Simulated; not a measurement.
Reactions of `FC#C[SiH3]`.

Isolated molecules relaxed with PBE0-D4/def2-TZVP; ΔE leaves out vibrations. CCSD(T)/CBS adds triple-zeta CCSD(T) − MP2 to the extrapolated MP2 energy (def2 sets, frozen cores). This one scheme is used for every species. def2 core potentials past Kr. For Hf outer-core shells are correlated without core-valence functions, which leaves a few kJ/mol of doubt a bond. Each species was taken in one conformer, which may not be the lowest.

(1) Order these by ΔE at CCSD(T)/CBS, lowest first. (Best estimate.)
A. `FC#C[SiH3]` + `C[O][Hf]([NH2])([OH])[OH]` → `C[O][Hf]([NH2])([OH])[O][SiH3]` + `C#CF`
B. `FC#C[SiH3]` + `COB(O)O` → `COB(O)O[SiH3]` + `C#CF`
C. `FC#C[SiH3]` + NH₃ → `NC#C[SiH3]` + H–F
D. `FC#C[SiH3]` + `CCB(O)O` → `OB(O)[SiH3]` + `CCC#CF`
E. `FC#C[SiH3]` + `C1NCS1` → `[SiH3]N1CSC1` + `C#CF`
F. `FC#C[SiH3]` + `CC(C)S` → `CC(C)S[SiH3]` + `C#CF`
G. `FC#C[SiH3]` + `CC(O)[O][AlH2]` → `CC(O)O[SiH3]` + `FC#[C][AlH2]`
H. `FC#C[SiH3]` + H–F → `FC#CF` + SiH₄

Largest T1 diagnostic: 0.015, for `C[O][Hf]([NH2])([OH])[OH]`.

Results:

(1) C (-85.2 kJ/mol), A (-75.6 kJ/mol), B (-33.4 kJ/mol), F (-12.8 kJ/mol), E (-1.5 kJ/mol), G (+26.5 kJ/mol), D (+100.7 kJ/mol), H (+212.3 kJ/mol).

Wall times of runs on species here: PBE0-D4/def2-TZVP vibrational analysis (17 runs), 1.2 s to 4.5 min each. They ran on 2 to 4 threads of various AMD EPYC, Arm Neoverse and Intel Xeon processors (where recorded), plus one NVIDIA H100 GPU for 2 of the runs. Some shared hosts and GPUs; development build.
